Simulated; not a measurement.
The numbers below are computed, except where a source is named.
Polarisability of the chromium ion Cr5+, [Ar] 3d1, at imaginary frequency. Code: a radial shooting solver on a logarithmic mesh with Libxc functionals. Model: scalar-relativistic Kohn-Sham, LDA (Slater exchange, Perdew-Wang correlation), spin-polarised, spherical densities, finite nucleus; open shells are filled with parallel spins first; Fermi nuclear charge, rms radius 3.6452 fm. Response by self-consistent Sternheimer equations with the Hartree and adiabatic LDA kernel, the relativistic mass of each level held fixed and spin-orbit coupling left out.

| w (hartree) | alpha1(iw) (bohr^3) |
|---|---|
| 0.00266 | 1.003 |
| 0.0143 | 1.003 |
| 0.0360 | 1.003 |
| 0.0697 | 1.002 |
| 0.118 | 1.000 |
| 0.186 | 0.9959 |
| 0.280 | 0.9871 |
| 0.413 | 0.9693 |
| 0.605 | 0.9343 |
| 0.892 | 0.8670 |
| 1.35 | 0.7456 |
| 2.12 | 0.5544 |
| 3.59 | 0.3222 |
| 6.94 | 0.1309 |
| 17.5 | 0.03138 |

Static values: alpha1 = 1.003 bohr^3 (0.1486 angstrom^3; uncoupled 1.502). C6 = 1.828, triple-dipole C9 = 1.330 atomic units. One-pole (London) frequency 4 C6 / (3 alpha1^2) = 2.424 hartree, against 2.941 for minus the highest occupied eigenvalue.

Run time: the calculation behind this took 1.1 s on one thread (processor not recorded).
